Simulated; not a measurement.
System: CsI (charge 0, singlet). 
Structure (B3LYP-D3(BJ)/def2-TZVP minimum search):
```xyz
2

Cs     0.0000     0.0000    -1.6572
I      0.0000     0.0000     1.7197
```

Quantity: vertical electron affinity (to the doublet state of charge -1; a negative value means that the extra electron is unbound and the number depends on the basis; each state is the SCF solution reached for its spin), in eV. Correlated levels leave the core frozen; radicals and triplets are spin-unrestricted; no spin-orbit term is included. The frozen core is the preceding noble-gas configuration, with the filled d and f shells of earlier blocks. The outer core of K, Ca and their heavier congeners is not correlated, a term that matters for these elements. Elements after Kr use the def2 effective core potentials (scalar-relativistic). Anions need diffuse functions: plain sets have none, and the def2-D sets add few, on some elements no p functions. 

| level | program | vertical electron affinity (eV) |
|---|---|---|
| SVWN5/def2-TZVPD | unnamed code | 0.68 |
| B3LYP/def2-TZVPD | unnamed code | 0.63 |
| CAM-B3LYP/def2-TZVPD | unnamed code | 0.58 |
| wB97X-V/def2-TZVPD | unnamed code | 0.48 |
| RI-MP2/def2-TZVPPD | unnamed code | 0.41 |
| CCSD/def2-QZVPPD | unnamed code | 0.43 |
